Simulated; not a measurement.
Results of a calculation; reference values are marked as such.
Question: These are the eigenvalues of the occupied orbitals of an atom or ion with whole-number occupations (hartree). Level of theory: non-relativistic Kohn-Sham, PBE, spin-unpolarised, spherical densities, point nucleus (a radial shooting solver on a logarithmic mesh with Libxc functionals).

| orbital | eigenvalue |
|---|---|
| 1s | -3285.524 |
| 2s | -562.1830 |
| 2p | -542.7136 |
| 3s | -138.1981 |
| 3p | -128.8041 |
| 3d | -111.2632 |
| 4s | -33.08699 |
| 4p | -28.85398 |
| 4d | -20.99733 |
| 4f | -10.21717 |
| 5s | -6.69312 |
| 5p | -5.15330 |
| 5d | -2.53642 |
| 6s | -1.01192 |
| 6p | -0.63698 |

Which element is it, and in what charge state? The configuration may be excited.

Answer: Z = 87, francium, charge +1: Fr+ in [Rn]. The list shows which subshells hold electrons but not how many an open one holds; the 1s level, -3285.5 hartree, gives Z - s = 81.1 by -(Z - s)^2/2, which with screening narrows Z to a few neighbours, and the depths of the outer levels then fix element, charge and occupations together.

Cost: the calculation behind this took 0.17 s of wall time on one thread (processor not recorded).
